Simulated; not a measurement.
A set of 12 reactions (group exchange), with CCSD(T)/CBS values in kJ/mol:

```json
{"reaction": "`C=C=C([SiH3])CCl` + `CBS` → `CB(S)CCl` + `C=C=C[SiH3]`", "ΔE": "-39.8"}
{"reaction": "`O[Si](O)(O)[O][Sn]([Cl])([Cl])[Cl]` + `C#N` → `N#[C][Sn]([Cl])([Cl])[Cl]` + `O[Si](O)(O)O`", "ΔE": "42.6"}
{"reaction": "`OB[NH][GaH2]` + `CCl` → `[Cl][GaH2]` + `CNBO`", "ΔE": "-78.1"}
{"reaction": "`C[NH][SnH3]` + `OCC=S` → `C[NH][SnH2][OH]` + `CC=S`", "ΔE": "-115.5"}
{"reaction": "`BO[SiH2]C#C` + `N=CF` → `BC(=N)F` + `C#C[SiH2]O`", "ΔE": "133.2"}
{"reaction": "`CCBCN` + BH₃ → `BCBCC` + NH₃", "ΔE": "-114.2"}
{"reaction": "`[SiH3]B1CO1` + `F[CH]([AlH2])[SiH3]` → `F[CH]([AlH2])[SiH2][SiH3]` + `B1CO1`", "ΔE": "-8.5"}
{"reaction": "`O[SiH2]N[SiH2]Cl` + CH₄ → `C[SiH2]N[SiH2]O` + HCl", "ΔE": "113.9"}
{"reaction": "`C=CCC[SiH3]` + CH₄ → `C=CCCC` + SiH₄", "ΔE": "36.7"}
{"reaction": "`OC#C[SeH]` + `[CH3][AlH][SiH3]` → `[CH3][AlH][SiH2][SeH]` + `C#CO`", "ΔE": "-107.8"}
{"reaction": "`O[SiH2]/C=C/[SeH]` + `CSC` → `CSC[SeH]` + `C=C[SiH2]O`", "ΔE": "9.6"}
{"reaction": "`F[SiH2][O][GeH3]` + `FCF` → `F[CH](F)[GeH3]` + `O[SiH2]F`", "ΔE": "77.4"}
```

Computed with an electronic-structure code on PBE0-D4/def2-TZVP structures; ΔE is electronic, products minus reactants. CCSD(T)/CBS adds triple-zeta CCSD(T) − MP2 to the extrapolated MP2 energy (def2 sets, frozen cores). This one scheme is used for every species. DFT in def2-TZVPP. B3LYP here is the variant with VWN-RPA as its local correlation; programs differ in this. Elements past krypton have def2 core potentials. For Ga, Ge, Se, Sn outer-core shells are correlated without core-valence functions, which leaves a few kJ/mol of doubt a bond. Scalar relativity is left out up to krypton. Each species was taken in one conformer, which may not be the lowest. Close contacts that the SMILES don't draw, and that count in the energies: Ga···O 2.21 Å in `OB[NH][GaH2]`.

Q: Give the mean, mean absolute and largest difference (level minus CCSD(T)/CBS, kJ/mol) for: PBE-D4, r2SCAN-D4, PBE0-D4, ωB97X-V, ωB97M-V, r2SCAN, PBE0, B3LYP, SCS-MP2/def2-TZVPP, CCSD/def2-TZVPP, MP2/def2-QZVPP, SCS-MP2/def2-QZVPP, HF/CBS(def2), CCSD/CBS(def2). (Estimate.)

A: Computed: 
| level | mean | mean absolute | largest |
| --- | --- | --- | --- |
| PBE-D4 | -0.6 | 7.7 | 20.9 |
| r2SCAN-D4 | 0.9 | 5.0 | 14.0 |
| PBE0-D4 | 0.0 | 5.7 | 20.4 |
| ωB97X-V | 1.8 | 3.4 | 12.2 |
| ωB97M-V | 0.8 | 3.1 | 12.1 |
| r2SCAN | 0.6 | 5.2 | 13.9 |
| PBE0 | -0.8 | 6.8 | 19.9 |
| B3LYP | 0.6 | 6.4 | -17.1 |
| SCS-MP2/def2-TZVPP | 3.2 | 4.8 | 11.6 |
| CCSD/def2-TZVPP | 1.8 | 4.5 | 8.4 |
| MP2/def2-QZVPP | 1.1 | 3.0 | 5.5 |
| SCS-MP2/def2-QZVPP | 2.2 | 4.0 | 10.2 |
| HF/CBS(def2) | 4.1 | 11.0 | 29.0 |
| CCSD/CBS(def2) | -0.1 | 1.3 | -3.7 |

The largest T1 diagnostic in the set is 0.016, for `[SiH3]B1CO1` (customary mark 0.02).

CCSD(T)/CBS is a level of theory with its own doubt, and the functionals carry their triple-zeta basis error, so these figures describe this set and don't rank the functionals.

Wall-clock times of runs on species here (2 to 15 atoms): PBE-D4/def2-TZVPP single point (47 runs), 0.25 to 17 s each on 2 to 5 threads, plus one NVIDIA H100 GPU for 3 of the runs; r2SCAN-D4/def2-TZVPP single point (47 runs), 0.6 to 18 s each on 2 to 5 threads, plus one NVIDIA H100 GPU for 3 of the runs; wB97X-V/def2-TZVPP single point (47 runs), 0.6 to 27 s each on 2 to 5 threads, plus one NVIDIA H100 GPU for 3 of the runs; CCSD(T)/def2-QZVPP single point (12 runs), 0.95 s to 5.7 min each on 2 to 4 threads, plus one NVIDIA H100 GPU for one of the runs; PBE0-D4/def2-TZVP relaxation (47 runs), 0.65 s to 3.3 min each on 2 to 5 threads, plus one NVIDIA H100 GPU for 4 of the runs; PBE0-D4/def2-TZVP vibrational analysis (35 runs), 1.5 s to 4.1 min each on 2 to 5 threads, plus one NVIDIA H100 GPU for one of the runs. They ran on various AMD EPYC, Arm Neoverse and Intel Xeon processors (where recorded). Some hosts and some GPUs were shared with other jobs. The program was a development build.
